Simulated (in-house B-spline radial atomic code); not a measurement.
RPA and G0W0 for Hs⁺, [Rn] 5f14 6d5 7s2, highest spin, as one setting changes: the highest l of the empty states. Start: Hartree-Fock. A dash marks a level of low quasi-particle weight. Computed with a B-spline radial code for spherical atoms: all electrons, scalar-relativistic (spin-free one-electron X2C), finite nucleus, each spin shell either full or empty, empty states to the listed l with an (l + 1/2)⁻⁴ tail; G0W0 by contour deformation at full frequency.

Without the two-electron picture change, the correlation of inner shells comes somewhat too large for so heavy an element.

| highest l of the empty states | RPA summed (Eh) | RPA extrapolated (Eh) | G0W0 level (eV) |
| --- | --- | --- | --- |
| 5 | -8.1304 | -9.8569 | 7s down -17.520 |
| 6 | -8.7806 | -9.8972 | 7s down -17.505 |
| 7 | ? | ? | ? |
| 8 | ? | ? | ? |
| 9 | -9.4691 | -9.8048 | 7s down -17.499 |
| 10 | -9.5466 | -9.7813 | 7s down -17.498 |
| 11 | -9.5961 | -9.7627 | 7s down -17.497 |

**Question.** What belongs in the row for 7?

**Answer.** RPA summed (Eh): -9.1369; RPA extrapolated (Eh): -9.8652; G0W0 level (eV): 7s down -17.507.

**Question.** What belongs in the row for 8?

**Answer.** RPA summed (Eh): -9.3449; RPA extrapolated (Eh): -9.8382; G0W0 level (eV): 7s down -17.502.

Cost: 7 timed runs behind this took 14 to 27 s of wall time each (median 20 s), on one thread (processor not recorded).
